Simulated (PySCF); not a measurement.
NoCl2, singlet: data card

All numbers come from B3LYP in PySCF with No Stuttgart RSC 1997 with ECP60, Cl def2-SVP; scalar-relativistic core potentials, no spin–orbit coupling; density-fitted integrals.

The structure is a minimum.

```xyz
3
charge 0 multiplicity 1, angstrom
No    0.2733    0.0000    0.0000
Cl   -0.9579    2.1959    0.0000
Cl   -0.9579   -2.1959    0.0000
```

- Point group: C2v
- Bond lengths: No–Cl 2.517 Å (×2)
- Bond angles: Cl–No–Cl 121.4°
- Lowest empty level: -2.69 eV
- Principal polarisabilities: 27.1, 40.5, 71.8 bohr³
- Principal quadrupole moments (Buckingham, traceless) about the centre of mass: -21.84, 7.90, 13.95 D Å
- Highest occupied level: -7.02 eV
- Heat capacity Cp at 298.15 K: 55.6 J/(mol K)
- Dipole moment: 6.25 D
- Enthalpy at 298.15 K above 0 K: 14.24 kJ/mol
- Rotational constants: 0.2019, 0.04999, 0.04007 cm⁻¹
- Rotational symmetry number: 2
- Entropy at 298.15 K and 1 bar: 321.1 J/(mol K)
- Zero-point energy: 3.9 kJ/mol

Harmonic modes (masses in u: No 259.101, Cl 34.969):
```csv
symmetry,ω (cm⁻¹),IR (km/mol),μ (u),type
a1,70,9.7,39.80,bend
a1,294,12.8,37.30,stretch
b2,296,64.2,41.01,stretch
```

In C2v the vibrations span 2a1 + b2. Here b1 is antisymmetric to the molecular plane and b2 lies in it.

Charges (e):
```csv
atom,Mulliken,Löwdin,polar tensor,Mayer order to No1
No1,0.84,0.39,1.36,–
"Cl2,3",-0.42,-0.19,-0.68,1.01
```

Mulliken populations on No1 (electrons outside its core potential): s 4.36, p 12.10, d 10.72, f 13.98.

Outer orbital energies (eV). occupied: -7.79, -7.70, -7.63, -7.38, -7.38, -7.29, -7.22, -7.02; empty: -2.69, -0.34, -0.26, -0.06.

Formally No is in oxidation state +2, with 14 electrons left for the f, d and s shells; the Mulliken f population is 13.98.

Stability towards spin polarisation was not tested. Other isomers or separated fragments may lie lower. No spin–orbit coupling is included, which matters more the heavier the element.

The final relaxation and frequency run took 67 s on 4 threads of a shared Arm Neoverse V1 host, with 123 basis functions and 12 gradients; the process peaked at 1.6 GiB.
